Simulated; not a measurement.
The numbers below are computed, except where a source is named.
Ac, configuration [Rn] 6d1 7s2. Level of theory: scalar-relativistic Kohn-Sham, r2SCAN, spin-polarised, spherical densities, finite nucleus; open shells are filled with parallel spins first (spin-orbit coupling, left out, can overturn this in heavy ions); meta-GGA in the generalised Kohn-Sham scheme; Fermi nuclear charge, rms radius 5.6697 fm; hard spherical wall at 10 bohr (a radial shooting solver on a logarithmic mesh with Libxc functionals).

Unscreened Slater integrals over Kohn-Sham orbitals (eV). They are taken over the spin-up orbitals. Empty in this configuration: 7p.

F0(6d,6d): 7.1522
F2(6d,6d): 3.6624
F4(6d,6d): 2.3900
F0(6d,7s): 6.2741
G2(6d,7s): 2.5581
F0(6d,6p): 8.6858
F2(6d,6p): 3.7595
G1(6d,6p): 3.8351
G3(6d,6p): 2.3831
F0(6d,6s): 8.9993
G2(6d,6s): 1.7688
F0(6d,7p): 5.3467
F2(6d,7p): 2.2835
G1(6d,7p): 1.7153
G3(6d,7p): 1.2412
F0(7s,7s): 5.7796
F0(7s,6p): 7.0638
G1(7s,6p): 0.68234
F0(7s,6s): 7.2252
G0(7s,6s): 0.29328
F0(7s,7p): 5.0922
G1(7s,7p): 3.0406
F0(6p,6p): 12.329
F2(6p,6p): 6.7190
F0(6p,6s): 13.473
G1(6p,6s): 8.4400
F0(6p,7p): 5.7783
F2(6p,7p): 1.3947
G0(6p,7p): 0.25424
G2(6p,7p): 0.34785
F0(6s,6s): 15.163
F0(6s,7p): 5.8819
G1(6s,7p): 0.45038
F0(7p,7p): 4.6810
F2(7p,7p): 2.6736

Derived for the open shells (J is the average intra-shell exchange parameter used in DFT+U). 6d: Racah B = F2/49 - 5 F4/441 = 0.04765 eV, C = 35 F4/441 = 0.1897 eV, C/B = 3.98, F4/F2 = 0.653, J = (F2 + F4)/14 = 0.4323 eV.

Run time: the run behind this took 0.37 s of wall time on one thread (processor not recorded).
